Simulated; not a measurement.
Ideal-gas functions of `[OH][GeH]1[BH][O]1` at 500 K and 1 bar, from a frequency run at PBE0-D4/def2-TZVP.

Molar mass 118.44 g/mol, point group C1 (symmetry number 1), electronic degeneracy 1, moments of inertia 45.571, 127.141, 144.78 u Å². Harmonic wavenumbers (cm⁻¹, unscaled): 168, 207, 224, 326, 509, 610, 703, 728, 754, 890, 942, 1517, 2096, 2700, 3884.

Use S(trans) = R[1.5 ln M + 2.5 ln T − 1.1517]; rotational temperatures θ = 24.2544 K / I; S(rot) = R[ln(√π/σ · √(T³/θAθBθC)) + 1.5]; for each mode x = 1.438777 ν̃/T, S = R[x/(eˣ − 1) − ln(1 − e⁻ˣ)] and H = RT x/(eˣ − 1); 1 cm⁻¹ = 0.0119627 kJ/mol; R = 8.31446 J/(mol·K).

**Question.** By hand: the entropy, in J/(mol·K).

**Answer.** Translation 179.1. Rotation: θ = 0.5322, 0.1908, 0.1675 K, giving 111.7. Vibration, mode by mode: 14.44, 12.74, 12.11, 9.14, 5.85, 4.63, 3.74, 3.54, 3.33, 2.45, 2.18, 0.57, 0.14, 0.03, 0.00, in all 74.9. Electronic 0.0. Sum 365.7 J/(mol·K).

**Question.** By hand: H − E and G − E in kJ/mol, counted from the electronic energy.

**Answer.** Zero-point energy ½ × 16258 × 0.0119627 = 97.2; thermal vibration 20.8; translation, rotation and pV give 4 RT = 16.6. H − E = 134.6 kJ/mol, and G − E = 134.6 − 500 × 365.7/1000 = -48.2 kJ/mol.

Vibration gives 20 % of the entropy. The sum counts one conformer and one mirror image; others add a mixing term.

Wall-clock times of runs on this molecule (7 atoms): PBE0-D4/def2-TZVP relaxation, 34 s; PBE0-D4/def2-TZVP vibrational analysis, 87 s. They ran on 2 threads of Arm Neoverse V2. The hosts were shared, and the program was a development build.
